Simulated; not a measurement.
Reactions of CH3BF2O (`FBOCF`).

Computed with an electronic-structure code on PBE0-D4/def2-TZVP structures; ΔE is electronic, products minus reactants. CCSD(T)/CBS is the MP2 limit (def2-TZVPP, def2-QZVPP) plus CCSD(T) − MP2 in def2-TZVPP, frozen cores. This one scheme is used for every species. Functionals use def2-TZVPP. For Ge outer-core shells are correlated without core-valence functions, which leaves a few kJ/mol of doubt a bond. Scalar relativity is left out up to krypton. Each species was taken in one conformer, which may not be the lowest.

| reaction | LDA (SPW92) (kJ/mol) | ωB97X-V (kJ/mol) | ωB97M-V (kJ/mol) | CCSD(T)/CBS(def2) (kJ/mol) |
| --- | --- | --- | --- | --- |
| `FBOCF` + H₂S → `FBS` + `OCF` | 55 | 59 | 61 | 60 |
| `FBOCF` + `FCS` → `FBSCF` + `OCF` | 57 | 61 | 63 | 61 |
| `FBOCF` + `OC(F)(F)F` → `FBOC(F)(F)F` + `OCF` | 12 | 10 | 10 | 10 |
| `FBOCF` + `NB(N)O` → `NB(O)NCF` + `OBF` | -35 | -28 | -29 | -29 |
| `FBOCF` + `O[SiH2]O` → `O[SiH2]OBF` + `OCF` | -5 | -8 | -7 | -7 |
| `FBOCF` + `C=CF` → `F/C=C\CF` + `OBF` | -31 | -27 | -29 | -32 |
| `FBOCF` + `[OH][GeH3]` → `FB[O][GeH3]` + `OCF` | -18 | -19 | -19 | -18 |

Largest T1 diagnostic: 0.014, for `FBS`.

Wall-clock times of runs on species here (3 to 12 atoms): PBE0-D4/def2-TZVPP single point (17 runs), 0.25 to 4.8 s each; PBE0-D4/def2-TZVP vibrational analysis (17 runs), 2.9 s to 3.1 min each. They ran on 2 to 4 threads of various Arm Neoverse and Intel Xeon processors (where recorded). Some hosts were shared, and the program was a development build.
